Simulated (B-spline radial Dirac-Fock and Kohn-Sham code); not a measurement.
**Electron momentum distribution of U³⁶⁺: Compton profiles**

System: U³⁶⁺ in the configuration 1s2 2s2 2p6 3s2 3p6 3d10 4s2 4p6 4d10 4f10.

Level of theory: the impulse approximation on Dirac-Fock orbitals of the configuration average with a finite nucleus; a radial finite-basis atomic code. pz is in atomic units of momentum; subshell profiles are per electron, for a selection of subshells; open shells are spread over both j values by their weights.

| pz | J total | J 2p3/2 | J 3s1/2 | J 3d3/2 | J 4f7/2 |
| --- | --- | --- | --- | --- | --- |
| 0 | 2.396 | 0.0152 | 0.0581 | 0.0242 | 0.0434 |
| 0.6 | 2.390 | 0.0152 | 0.0578 | 0.0242 | 0.0434 |
| 0.8 | 2.385 | 0.0152 | 0.0575 | 0.0242 | 0.0434 |
| 1 | 2.379 | 0.0152 | 0.0572 | 0.0242 | 0.0434 |
| 1.2 | 2.371 | 0.0152 | 0.0568 | 0.0242 | 0.0434 |
| 1.4 | 2.362 | 0.0152 | 0.0563 | 0.0242 | 0.0434 |
| 1.6 | 2.352 | 0.0152 | 0.0557 | 0.0242 | 0.0434 |
| 1.8 | 2.339 | 0.0152 | 0.0551 | 0.0242 | 0.0434 |
| 2 | 2.326 | 0.0152 | 0.0544 | 0.0242 | 0.0434 |
| 2.5 | 2.284 | 0.0152 | 0.0524 | 0.0242 | 0.0434 |
| 3 | 2.232 | 0.0152 | 0.0501 | 0.0242 | 0.0434 |
| 4 | 2.097 | 0.0152 | 0.0447 | 0.0242 | 0.0432 |
| 5 | 1.924 | 0.0152 | 0.0386 | 0.0242 | 0.0424 |
| 7 | 1.517 | 0.0151 | 0.0264 | 0.0239 | 0.0378 |
| 10 | 0.9813 | 0.0149 | 0.0127 | 0.0226 | 0.0249 |
| 15 | 0.5135 | 0.0138 | 0.00486 | 0.0174 | 0.00803 |
| 20 | 0.3006 | 0.0120 | 0.00447 | 0.0110 | 0.00218 |
| 30 | 0.1227 | 0.00751 | 0.00234 | 0.00318 | 0.000173 |
| 40 | 0.05916 | 0.00399 | 0.000596 | 0.000832 | 1.84e-05 |
| 60 | 0.01949 | 0.000972 | 0.000140 | 7.24e-05 | < 1e-6 |
| 100 | 0.004616 | 7.60e-05 | 8.55e-05 | 1.88e-06 | < 1e-6 |

J(0) = 2.396. The 4d5/2 subshell gives the largest part, 14 %.

Mean momentum ⟨p⟩ by subshell (a.u.): 1s1/2 111, 2s1/2 39.6, 2p1/2 51.3, 2p3/2 41.3, 3s1/2 19.7, 3p1/2 23.4, 3p3/2 20.4, 3d3/2 24.5, 3d5/2 23.6, 4s1/2 10.8, 4p1/2 12.2, 4p3/2 11.1, 4d3/2 12.5, 4d5/2 12.2, 4f5/2 13.5, 4f7/2 13.3.

Values without a named source are computed, but for edge energies of neutral atoms, which are taken from tables.
